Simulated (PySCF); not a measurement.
A series of related molecules.

All values: PBE0/pcSseg-1 (PySCF) at GFN2-xTB geometries, gas phase, one conformer each.

**Question.** Rank by HOMO–LUMO gap, lowest first.
A. `C=C[Si@H](O[SiH3])N([SiH2]O)[SiH3]`
B. `C([Si@H](C)N([SiH2]O)[SiH3])=C`
C. `C=C[SiH2]N([SiH3])[SiH2]O`
D. `C=C[Si@@H](C=O)N([SiH3])[SiH2]O`

**Answer.** D (5.34 eV), B (6.69 eV), A (6.90 eV), C (7.17 eV).

**Question.** Rank by the highest IAO charge on any atom, highest value first.
A. `C=C[Si@H](O[SiH3])N([SiH3])[SiH2]O`
B. `C=C[Si@@H](C=O)N([SiH3])[SiH2]O`
C. `C=C[Si@H](C)N([SiH3])[SiH2]O`

**Answer.** A (+1.242 e), B (+1.125 e), C (+1.108 e).

All values together:

```csv
SMILES,change,formula,μ (D),HOMO (eV),LUMO (eV),lowest IAO charge (e),highest IAO charge (e),lowest Hirshfeld charge (e),highest Hirshfeld charge (e)
C=C[SiH2]N([SiH3])[SiH2]O,parent,C2H11NOSi3,1.73,-7.59,-0.41,-1.053 (N),+1.106 (Si),-0.346 (N),+0.414 (Si)
C=C[Si@@H](N)N([SiH3])[SiH2]O,H on Si replaced by NH2,C2H12N2OSi3,3.61,-7.44,-0.70,-1.056 (N),+1.129 (Si),-0.352 (N),+0.419 (Si)
C=C[Si@@H](CC)N([SiH3])[SiH2]O,H on Si replaced by C2H5,C4H15NOSi3,1.39,-7.35,-0.67,-1.047 (N),+1.107 (Si),-0.347 (N),+0.413 (Si)
C=C[Si@@H](C=O)N([SiH3])[SiH2]O,H on Si replaced by CHO,C3H11NO2Si3,3.29,-7.22,-1.88,-1.051 (N),+1.125 (Si),-0.352 (N),+0.414 (Si)
C=C[Si@H](O[SiH3])N([SiH3])[SiH2]O,H on Si replaced by OSiH3,C2H13NO2Si4,1.70,-7.29,-0.40,-1.068 (N),+1.242 (Si),-0.353 (N),+0.431 (Si)
C=C[Si@H](C)N([SiH3])[SiH2]O,H on Si replaced by CH3,C3H13NOSi3,1.51,-7.42,-0.74,-1.049 (N),+1.108 (Si),-0.349 (N),+0.412 (Si)
```

Conformers: `[CH2:1]=[CH:2][SiH2:3][N:4]([SiH3:5])[SiH2:6][OH:7]` with C1–C2–Si3–N4 -3°, C2–Si3–N4–Si5 112°, Si3–N4–Si6–O7 151°, N4–Si6–O7–H -49°; `[CH2:1]=[CH:2][Si@@H:3]([NH2:4])[N:5]([SiH3:6])[SiH2:7][OH:8]` with C1–C2–Si3–N4 8°, C2–Si3–N4–H -67° and 63°, C2–Si3–N5–Si6 18°, Si3–N5–Si7–O8 19°, N5–Si7–O8–H 9°; `[CH2:1]=[CH:2][Si@@H:3]([CH2:4][CH3:5])[N:6]([SiH3:7])[SiH2:8][OH:9]` with C1–C2–Si3–C4 -134°, C2–Si3–C4–C5 -62°, C2–Si3–N6–Si7 124°, Si3–N6–Si8–O9 14°, N6–Si8–O9–H 45°; `[CH2:1]=[CH:2][Si@@H:3]([CH:4]=[O:5])[N:6]([SiH3:7])[SiH2:8][OH:9]` with C1–C2–Si3–C4 129°, C2–Si3–C4–O5 124°, C2–Si3–N6–Si7 -128°, Si3–N6–Si8–O9 -1°, N6–Si8–O9–H -52°; `[CH2:1]=[CH:2][Si@H:3]([O:4][SiH3:5])[N:6]([SiH3:7])[SiH2:8][OH:9]` with C1–C2–Si3–O4 -31°, C2–Si3–O4–Si5 39°, C2–Si3–N6–Si7 115°, Si3–N6–Si8–O9 -2°, N6–Si8–O9–H -178°; `[CH2:1]=[CH:2][Si@H:3]([CH3:4])[N:5]([SiH3:6])[SiH2:7][OH:8]` with C1–C2–Si3–C4 141°, C2–Si3–N5–Si6 -138°, Si3–N5–Si7–O8 -7°, N5–Si7–O8–H -46°.

**Question.** Give the shifts from the parent, `C=C[SiH2]N([SiH3])[SiH2]O`.

**Answer.** 
```csv
SMILES,change in μ (D),change in HOMO (eV),change in LUMO (eV)
C=C[Si@@H](N)N([SiH3])[SiH2]O,+1.88,+0.15,-0.29
C=C[Si@@H](CC)N([SiH3])[SiH2]O,-0.34,+0.24,-0.26
C=C[Si@@H](C=O)N([SiH3])[SiH2]O,+1.56,+0.37,-1.47
C=C[Si@H](O[SiH3])N([SiH3])[SiH2]O,-0.03,+0.30,+0.01
C=C[Si@H](C)N([SiH3])[SiH2]O,-0.22,+0.17,-0.33
```

Time and hardware: 6 timed runs behind this (PBE0/pcSseg-1 NMR shielding; inputs of 18 to 24 atoms) took 83 s to 2.1 min of wall time each (median 1.9 min), on one thread of Arm Neoverse V1 or Intel Xeon at 2.5 GHz. The hosts were shared with other jobs.
